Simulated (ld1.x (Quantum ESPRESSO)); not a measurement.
# Configuration tests for Co (Z = 27) (PAW)

```
Element                 : cobalt
Generator               : ld1.x (Quantum ESPRESSO) 7.5
Type                    : PAW
Functional              : PBE
Relativity              : scalar-relativistic
Frozen core             : [Ar]
Valence charge          : 9
Reference configuration : 3d7 4s0 4p0 (charge +2)
Partial waves           : 4s (bound, empty): rcut 1.90, rcutus 2.35 bohr; 4s channel at -0.7 Ry: rcut 1.90, rcutus 2.35 bohr; 4p (bound, empty): rcut 1.65, rcutus 1.85 bohr; 4p channel at 0.1 Ry: rcut 1.65, rcutus 1.85 bohr; 3d (bound): rcut 0.85, rcutus 0.95 bohr; 3d channel at 2.7 Ry: rcut 0.85, rcutus 0.95 bohr
Local potential         : all-electron potential smoothed inside 1.80 bohr (lloc = -1)
Core correction         : Bessel-smoothed model core, default radius (core density twice the valence density)
Augmentation charge     : PSQ, inside the norm-conserving radii
```

Energies are relative to the spin-unpolarised reference configuration 3d7 4s0 4p0; without spin polarisation the order of configurations can differ from experiment. Not all tests gave a result: 1 of 7 tests not solved or not reliable. Left out of the table: 3d7 4s0 4p1 (pseudo-atom not self-consistent, printed error -8.8 eV).

| valence configuration | charge | ΔE all-electron (eV) | error AE − PS (meV) |
| --- | --- | --- | --- |
| 3d7 4s2 4p0 | 0 | -25.816 | -3.2 |
| 3d7 4s1 4p0 | +1 | -16.786 | -0.8 |
| 3d6 4s0 4p0 | +3 | 35.870 | -258 |
| 3d6 4s2 4p1 | 0 | -16.156 | -146 |
| 3d5 4s0 4p0 | +4 | 91.222 | -1442 |
| 3d6 4s2 4p0 | +1 | -10.634 | -137 |

Note: ghost state, extra bound levels that the all-electron valence spectrum of the same l lacks: p at -45.4 eV. A true bound ghost makes a file unfit for plane-wave use.

The calculation behind this needed 2.6 s of wall time on one thread (processor not recorded).
